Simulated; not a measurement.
Reactions of C2H8ClNOSi (`CC[Si](N)(O)Cl`).

Program: an electronic-structure code. Geometries: PBE0-D4/def2-TZVP. ΔE: electronic, gas phase. CCSD(T)/CBS adds triple-zeta CCSD(T) − MP2 to the extrapolated MP2 energy (def2 sets, frozen cores). This one scheme is used for every species. Functionals use def2-TZVPP. Triplets are unrestricted, without spin–orbit coupling. For Br outer-core shells are correlated without core-valence functions, which leaves a few kJ/mol of doubt a bond. Scalar relativity is left out up to krypton. One conformer a species, not always the lowest.

```json
{"reaction": "`CC[Si](N)(O)Cl` + HBr → `N[Si](O)(Cl)Br` + `CC`", "MP2/CBS(def2) (kJ/mol)": "-99", "CCSD/CBS(def2) (kJ/mol)": "-94", "PBE-D4 (kJ/mol)": "-90", "CCSD(T)/CBS(def2) (kJ/mol)": "-93"}
{"reaction": "`CC[Si](N)(O)Cl` → `N[Si]Cl` + `CCO`", "MP2/CBS(def2) (kJ/mol)": "349", "CCSD/CBS(def2) (kJ/mol)": "326", "PBE-D4 (kJ/mol)": "303", "CCSD(T)/CBS(def2) (kJ/mol)": "327"}
{"reaction": "`CC[Si](N)(O)Cl` + H₂ → `N[SiH](O)Cl` + `CC`", "MP2/CBS(def2) (kJ/mol)": "-10", "CCSD/CBS(def2) (kJ/mol)": "-21", "PBE-D4 (kJ/mol)": "-12", "CCSD(T)/CBS(def2) (kJ/mol)": "-16"}
{"reaction": "`CC[Si](N)(O)Cl` → `CCN` + `O[Si]Cl`", "MP2/CBS(def2) (kJ/mol)": "305", "CCSD/CBS(def2) (kJ/mol)": "284", "PBE-D4 (kJ/mol)": "264", "CCSD(T)/CBS(def2) (kJ/mol)": "285"}
{"reaction": "`CC[Si](N)(O)Cl` + `C=C=N` → `C=C=NC` + `C[Si](N)(O)Cl`", "MP2/CBS(def2) (kJ/mol)": "11", "CCSD/CBS(def2) (kJ/mol)": "12", "PBE-D4 (kJ/mol)": "9", "CCSD(T)/CBS(def2) (kJ/mol)": "12"}
{"reaction": "`CC[Si](N)(O)Cl` + `C=C` → `C=C[Si](N)(O)Cl` + `CC`", "MP2/CBS(def2) (kJ/mol)": "-4", "CCSD/CBS(def2) (kJ/mol)": "-3", "PBE-D4 (kJ/mol)": "-4", "CCSD(T)/CBS(def2) (kJ/mol)": "-3"}
{"reaction": "`CC[Si](N)(O)Cl` → `[CH2]` (triplet) + `C[Si](N)(O)Cl`", "MP2/CBS(def2) (kJ/mol)": "438", "CCSD/CBS(def2) (kJ/mol)": "414", "PBE-D4 (kJ/mol)": "431", "CCSD(T)/CBS(def2) (kJ/mol)": "425"}
{"reaction": "`CC[Si](N)(O)Cl` + HBr → `CC[Si](N)(O)Br` + HCl", "MP2/CBS(def2) (kJ/mol)": "2", "CCSD/CBS(def2) (kJ/mol)": "4", "PBE-D4 (kJ/mol)": "6", "CCSD(T)/CBS(def2) (kJ/mol)": "4"}
{"reaction": "`CC[Si](N)(O)Cl` + H₂ → `C[Si](N)(O)Cl` + CH₄", "MP2/CBS(def2) (kJ/mol)": "-75", "CCSD/CBS(def2) (kJ/mol)": "-82", "PBE-D4 (kJ/mol)": "-76", "CCSD(T)/CBS(def2) (kJ/mol)": "-78"}
{"reaction": "`CC[Si](N)(O)Cl` → `N[SiH](O)Cl` + `C=C`", "MP2/CBS(def2) (kJ/mol)": "162", "CCSD/CBS(def2) (kJ/mol)": "148", "PBE-D4 (kJ/mol)": "160", "CCSD(T)/CBS(def2) (kJ/mol)": "150"}
```

Largest T1 diagnostic: 0.015, for `C=C=N`.

Wall times of runs on species here (2 to 14 atoms): PBE-D4/def2-TZVPP single point (19 runs), 0.1 to 7.5 s each on 2 to 4 threads, plus one NVIDIA H100 GPU for 2 of the runs; PBE0-D4/def2-TZVPP single point (19 runs), 0.05 to 9.5 s each on 2 to 4 threads, plus one NVIDIA H100 GPU for 2 of the runs; PBE0-D4/def2-TZVP relaxation (19 runs), 0.15 to 40 s each on 2 to 4 threads, plus one NVIDIA H100 GPU for 4 of the runs; PBE0-D4/def2-TZVP vibrational analysis (17 runs), 0.15 s to 2.9 min each on 2 to 4 threads, plus one NVIDIA H100 GPU for 2 of the runs. They ran on various AMD EPYC and Arm Neoverse processors (where recorded). Some hosts and some GPUs were shared, so the times are rough. The program was a development build.
